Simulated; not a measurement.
He, 2 electrons, occupied as 1s1 2s1 (not the ground configuration).

Method: Dirac Kohn-Sham, XLYP, spin-unpolarised, spherical densities, point nucleus; computed with a radial shooting solver on a logarithmic mesh with Libxc functionals.

Energy parts (eV):
| part | energy |
|---|---|
| total | -56.674 |
| kinetic | 56.238 |
| electron-nucleus | -122.519 |
| Hartree | 26.736 |
| exchange-correlation | -17.129 |

Orbitals (lengths in bohr, moments of r in powers of bohr; r(max) is where P^2 peaks; r(90%) holds 90 % of the orbital's charge):
1s1/2: occ. 1; eigenvalue (eV) -32.0898; <r> 0.7924; r(90%) 1.43; r(max) 0.5061; <1/r> 1.933; small-component weight 4.98e-05
2s1/2: occ. 1; eigenvalue (eV) -2.4166; <r> 4.474; r(90%) 7.03; r(max) 3.598; <1/r> 0.3182; small-component weight 5.22e-06

The highest occupied level is 2s1/2 at -2.417 eV. Summed over all electrons, <r^2> = 24.66 bohr^2, which gives a Langevin (diamagnetic) susceptibility term of -19.5 x 10^-6 cm^3/mol.

The calculation behind this took 0.03 s (wall time) on one thread (processor not recorded).
